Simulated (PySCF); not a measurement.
Geometries of 3 isomers of C4H9ClSi, from PBE0-D3(BJ)/def2-SVP geometry optimisation, gas phase in PySCF 2.14.0. One conformer each, no zero-point energy, no frequencies.

Task: Which is lowest in electronic energy at this level?
A.
```xyz
15
angstrom
Cl     5.649    3.743    0.071
Si     4.648    1.951    0.384
C      2.876    2.121   -0.183
C      1.864    1.007    0.204
C      0.813    2.104    0.453
C      1.951    3.138    0.534
H      5.378    0.886   -0.364
H      4.691    1.659    1.847
H      2.858    2.290   -1.272
H      2.147    0.497    1.140
H      1.645    0.239   -0.552
H      0.152    1.994    1.327
H      0.185    2.266   -0.437
H      2.265    3.318    1.576
H      1.806    4.113    0.049
```
B.
```xyz
15
angstrom
Cl     2.054    5.056    1.327
Si     1.725    3.297    0.262
C      2.528    1.824    1.131
C      1.359    0.839    1.313
C      0.067    1.631    1.543
C     -0.052    2.699    0.445
H      2.171    3.562   -1.135
H      3.380    1.390    0.587
H      2.908    2.168    2.107
H      1.245    0.230    0.398
H      1.547    0.130    2.136
H      0.118    2.126    2.529
H     -0.812    0.966    1.571
H     -0.777    3.492    0.679
H     -0.365    2.240   -0.509
```
C.
```xyz
15
angstrom
Si    -1.051   -0.061    0.170
C      0.590    0.848   -0.031
C      1.673    0.495    1.024
C      2.285   -0.457   -0.006
Cl     4.061   -0.538   -0.114
C      1.533    0.271   -1.122
H     -0.810   -1.532    0.311
H     -1.919    0.164   -1.027
H     -1.767    0.421    1.392
H      0.374    1.924   -0.129
H      2.343    1.346    1.213
H      1.368    0.063    1.990
H      1.934   -1.490    0.124
H      1.112   -0.345   -1.932
H      2.163    1.057   -1.566
```

Result: B. That is `Cl[SiH]1CCCC1`, 28.8 kcal/mol below the next.

| SMILES | atoms numbered as above | E (Eh) | relative (kcal/mol) | relative (kJ/mol) | dipole (D) |
| --- | --- | --- | --- | --- | --- |
| Cl[SiH]1CCCC1 | [Cl:1][SiH:2]1[CH2:3][CH2:4][CH2:5][CH2:6]1 | -906.80441 | 0.0 | 0.0 | 2.06 |
| Cl[SiH2]C1CCC1 | [Cl:1][SiH2:2][CH:3]1[CH2:4][CH2:5][CH2:6]1 | -906.75853 | 28.8 | 120.5 | 2.11 |
| [SiH3][C@H]1C[C@H](Cl)C1 | [SiH3:1][C@H:2]1[CH2:3][C@H:4]([Cl:5])[CH2:6]1 | -906.70409 | 63.0 | 263.4 | 1.43 |

As drawn, the highest has a four-membered ring, which the lowest lacks.

Run times: 3 timed runs behind this (PBE0-D3(BJ)/def2-SVP geometry optimisation; inputs of 15 atoms) took 81 s to 4.4 min of wall time each, on one thread of AMD EPYC 9R14 (where recorded). Some hosts were shared with other jobs, which can slow a run.
